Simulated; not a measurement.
One change: `C[C](=O)[GaH2]` becomes `CC(=O)F`.

PBE0-D4/def2-TZVP geometries, multiplicity 1.

Scalar relativity is left out up to krypton.

```tsv
property	`C[C](=O)[GaH2]`
LUMO energy (PBE/def2-TZVPP) / eV	-2.18
HOMO–LUMO gap (B3LYP/def2-TZVPP) / eV	4.72
size of the dipole moment (B3LYP/def2-TZVPP) / D	2.70
LUMO energy (B3LYP/def2-TZVPP) / eV	-1.70
HOMO energy (PBE0/def2-TZVPP) / eV	-6.59
zero-point energy (PBE0-D4/def2-TZVP) / kJ/mol	154.0
```

Give the same properties after the change, and the shifts. (An estimate is asked.)

The program gave:
```json
{"property": "LUMO energy (PBE/def2-TZVPP) / eV", "`CC(=O)F`": "-1.55", "shift": "0.63"}
{"property": "HOMO–LUMO gap (B3LYP/def2-TZVPP) / eV", "`CC(=O)F`": "8.05", "shift": "3.33"}
{"property": "size of the dipole moment (B3LYP/def2-TZVPP) / D", "`CC(=O)F`": "2.96", "shift": "0.26"}
{"property": "LUMO energy (B3LYP/def2-TZVPP) / eV", "`CC(=O)F`": "-0.69", "shift": "1.01"}
{"property": "HOMO energy (PBE0/def2-TZVPP) / eV", "`CC(=O)F`": "-8.99", "shift": "-2.40"}
{"property": "zero-point energy (PBE0-D4/def2-TZVP) / kJ/mol", "`CC(=O)F`": "129.0", "shift": "-25.0"}
```

With PBE0 the HOMO falls by 2.40 eV and the LUMO rises by 1.05 eV, so the gap widens by about 3.45 eV. PBE moves the HOMO by -1.90 eV and ωB97M-V by -2.62 eV. The zero-point energy changes by -25.0 kJ/mol with -6 modes. Dipoles are sizes alone; their direction can turn.

B3LYP here is the variant with VWN-RPA as its local correlation; programs differ in this.

Positive LUMOs are unbound, so they and the gaps depend on the basis.

Wall-clock times of runs on species here (7 to 9 atoms): PBE0-D4/def2-TZVPP single point (2 runs), 1.1 to 3.8 s each; B97M-V/def2-TZVPP single point (2 runs), 2.7 to 13 s each; wB97M-V/def2-TZVPP single point (2 runs), 3.5 to 15 s each; PBE0-D4/def2-TZVP relaxation (2 runs), 11 s to 1.7 min each; PBE0-D4/def2-TZVP vibrational analysis (2 runs), 36 s to 2.6 min each. They ran on 2 to 4 threads of Arm Neoverse V2 or Intel Xeon Platinum 8259CL. The hosts were shared, so the times are rough. The program was a development build.
